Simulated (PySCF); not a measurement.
Task: Write Cartesian coordinates for `O[SiH2]c1ncon1` as optimised with PBE0-D3(BJ)/def2-SVP.

Result: 
```
atom  x, y, z in Å
O1    -1.894   -0.719    1.276
Si2   -1.282    0.246    0.073
C3     0.579   -0.085    0.075
N4     1.551    0.456   -0.738
C5     2.620   -0.115   -0.293
O6     2.403   -0.954    0.713
N7     1.055   -0.931    0.952
H8    -1.219   -1.232    1.738
H9    -1.516    1.690    0.344
H10   -1.839   -0.112   -1.259
H11    3.650    0.003   -0.631
```

Any rigid rotation of these coordinates is as good. Atoms count from 1 in this order. The 7 heavy atoms lie in one plane (0.004 Å rms). O6 (ring oxygen) is bent (angle 106.4°). Si2 (oxygen-bound silicon) is distorted tetrahedral (angles from 105.1° to 112.0°). The C–N distances run from 1.291 Å (N4–C5, aromatic) to 1.377 Å (C3–N4, aromatic), a spread of 0.086 Å.

Bonds between heavy atoms (Å): O1–Si2 1.658, Si2–C3 1.891, C3–N4 1.377, N4–C5 1.291, C5–O6 1.328, O6–N7 1.369, C3–N7 1.308.

The geometry is computed with PBE0-D3(BJ)/def2-SVP (gas phase).

Point group: Cs (every atom within 0.08 Å of its image). No PBE0-D3(BJ)/def2-SVP frequencies stand behind this structure, so it isn't proved a minimum. The numbers are those of one conformer (H–O1–Si2–C3 1°, O1–Si2–C3–N4 180°).

The run behind this (11 atoms in its input) took 75 s of wall time on one thread of Arm Neoverse V1, with a peak memory of 0.62 GiB. The host was shared with other jobs, which can slow a run.
